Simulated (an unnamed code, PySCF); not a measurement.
Reaction 4 R1 + R2 → 2 P1 + 3 P2, each structure at its B3LYP-D3(BJ)/def2-TZVP stationary point, reached from a drawn start (curvature not checked).
R1, H2 (SMILES [H][H]) (charge 0, multiplicity 1):
```tsv
atom	x (Å)	y (Å)	z (Å)
H	0.0000	0.0000	0.3720
H	0.0000	0.0000	-0.3720
```
P1: NH3 (SMILES N), charge 0, multiplicity 1.
P2, SiH4 (SMILES [SiH4]) (charge 0, multiplicity 1):
| atom | x (Å) | y (Å) | z (Å) |
|---|---|---|---|
| Si | 0.0000 | 0.0000 | 0.0000 |
| H | 0.8547 | 0.8547 | 0.8547 |
| H | -0.8547 | -0.8547 | 0.8547 |
| H | -0.8547 | 0.8547 | -0.8547 |
| H | 0.8547 | -0.8547 | -0.8547 |
R2: H10N2Si3 (SMILES [SiH3]N[SiH2]N[SiH3]), charge 0, multiplicity 1.

P less R. No zero-point or thermal terms. One arrangement of each flexible species, with no search for the lowest.

Cores are frozen in the correlated methods. CBS: X⁻³ extrapolation of the correlation energy, Hartree–Fock from the larger set.

Run with the unnamed code (Gaussian orbitals); PySCF for the D3/D4 terms. Each number belongs to the level named beside it.

The comparison value is 137.7 kJ/mol (MP2/CBS(cc-pV(T+d)Z, cc-pV(Q+d)Z) + ΔCCSD(T)/cc-pV(T+d)Z). It is a level with limits of its own, not the exact answer.

Question: Order these levels by how close they come to the comparison value for the reaction energy, closest first: CAM-B3LYP-D3(BJ)/def2-TZVPP, revPBE/def2-TZVPP, r2SCAN/def2-TZVPP, BHLYP/def2-TZVPP, PBE0-D3(BJ)/def2-TZVPP. Give each level's value less the comparison value.

Answer: r2SCAN/def2-TZVPP (-8.0 kJ/mol), CAM-B3LYP-D3(BJ)/def2-TZVPP (-15.6 kJ/mol), PBE0-D3(BJ)/def2-TZVPP (-24.0 kJ/mol), BHLYP/def2-TZVPP (-41.7 kJ/mol), revPBE/def2-TZVPP (-59.2 kJ/mol)

The unnamed code is a program for electronic structure.
